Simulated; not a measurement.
Values are calculated unless marked as measured or tabulated.
All-electron atom: W2+ in [Kr] 4d10 4f14 5p6 5d4 6p2 (not the ground configuration).

Level of theory: Dirac Kohn-Sham, PBE, spin-unpolarised, spherical densities, finite nucleus; open shells are shared between the two j in proportion to 2j + 1; Fermi nuclear charge, rms radius 5.3658 fm (a radial shooting solver on a logarithmic mesh with Libxc functionals).

Energy parts (hartree):
total: -16155.9832
kinetic: 18191.6424
electron-nucleus: -40261.7029
Hartree: 6237.7755
exchange-correlation: -323.6982

Orbitals (lengths in bohr, moments of r in powers of bohr):
orbital	occ.	eigenvalue (hartree)	<1/r>
1s1/2	2	-2550.698	87.04
2s1/2	2	-441.0166	21.18
2p1/2	2	-421.8839	21.15
2p3/2	4	-372.1696	17.77
3s1/2	2	-102.5239	7.776
3p1/2	2	-93.98066	7.692
3p3/2	4	-83.23023	6.818
3d3/2	4	-68.81240	6.711
3d5/2	6	-66.47419	6.504
4s1/2	2	-22.14962	3.267
4p1/2	2	-18.60216	3.157
4p3/2	4	-16.11230	2.853
4d3/2	4	-10.27651	2.639
4d5/2	6	-9.81730	2.566
4f5/2	6	-2.50370	2.118
4f7/2	8	-2.42022	2.088
5p1/2	2	-2.95973	1.170
5p3/2	4	-2.56648	1.068
5d3/2	1.6	-1.10753	0.7981
5d5/2	2.4	-1.06491	0.7762
6p1/2	0.666667	-0.64737	0.4266
6p3/2	1.33333	-0.59354	0.3963

The highest occupied level is 6p3/2 at -16.151 eV. The electron density at the nucleus is 1.423e+06 e/bohr^3.

Time and hardware: the calculation behind this took 0.15 s of wall time on one thread (processor not recorded).
